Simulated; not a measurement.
Reaction (substitution at a C–C bond): `OCC(F)(F)F` + `BCO` → `BCOCO` + `FC(F)F`

Computed with an electronic-structure code on PBE0-D4/def2-TZVP structures; ΔE is electronic, products minus reactants. CBS: MP2 limit from def2 TZ/QZ plus the TZ coupled-cluster correction, frozen cores. This one scheme is used for every species. Functionals use def2-TZVPP. B3LYP here is the variant with VWN-RPA as its local correlation; programs differ in this. Each species was taken in one conformer, which may not be the lowest. Close contacts that the SMILES don't draw, and that count in the energies: O···B 1.68 Å in `BCO`.

`OCC(F)(F)F`:

Z-matrix (Å, degrees):
```
C
C 1 1.515
O 1 1.395 2 112.2
H 1 1.091 2 107.8 3 -118.5
H 1 1.097 2 107.1 3 124.9
F 2 1.345 1 110.7 3 -58.4
F 2 1.332 1 112.6 3 61.7
F 2 1.338 1 110.5 3 -177.5
H 3 0.962 1 108.8 2 63.6
```

`BCO`:

Cartesian coordinates in Å:
```
B -0.133 -0.311 -0.830
C -0.463 0.461 0.475
O 0.997 0.160 0.315
H 0.056 0.287 -1.846
H -0.237 -1.506 -0.828
H -0.868 -0.025 1.358
H -0.571 1.540 0.500
H 1.219 -0.605 0.855
```

`BCOCO`:

Cartesian coordinates in Å:
```
B -1.107 1.752 -0.691
C -0.437 0.366 -0.575
O -0.233 -0.087 0.748
C 0.475 -1.282 0.823
O 1.809 -1.161 0.421
H -1.370 2.149 -1.789
H -1.340 2.429 0.265
H 0.525 0.440 -1.117
H -1.011 -0.378 -1.157
H 0.394 -1.606 1.866
H 0.040 -2.040 0.160
H 2.256 -0.582 1.045
```

`FC(F)F`:

Cartesian coordinates in Å:
```
F -1.100 0.129 -0.703
C 0.035 0.048 -0.011
F -0.263 -0.009 1.285
F 0.658 -1.079 -0.352
H 0.670 0.912 -0.219
```

CCSD(T)/CBS gives +18.5 kJ/mol.

(1) Another level gave +19.9 kJ/mol. Which?
A. B3LYP/def2-TZVPP
B. B2PLYP/def2-TZVPP
C. ωB97X-V/def2-TZVPP
D. PBE/def2-TZVPP

Largest T1 diagnostic among the species: 0.012.

## Answers

(1) D. PBE 19.9, B3LYP 5.8, ωB97X-V 15.3, B2PLYP 10.5 kJ/mol.

In def2-TZVPP, CCSD(T) changes the Hartree–Fock value by +35.6 kJ/mol (the triples alone add +4.6 kJ/mol) and MP2 changes it by +38.6 kJ/mol.

CCSD(T)/CBS has its own doubt, a few kJ/mol and more with outer-core shells, so smaller differences from it don't rank the levels.

Wall times of runs on species here (5 to 12 atoms): PBE0-D4/def2-TZVPP single point (4 runs), 0.65 to 1.9 s each; wB97X-V/def2-TZVPP single point (4 runs), 1.8 to 5.5 s each; PBE0-D4/def2-TZVP relaxation (4 runs), 3.8 to 24 s each; CCSD(T)/def2-TZVPP single point (4 runs), 4.3 s to 2 min each; PBE0-D4/def2-TZVP vibrational analysis (3 runs), 11 to 49 s each. They ran on 2 to 4 threads of AMD EPYC 9R45 or Arm Neoverse V2. The hosts were shared with other jobs. The program was a development build.
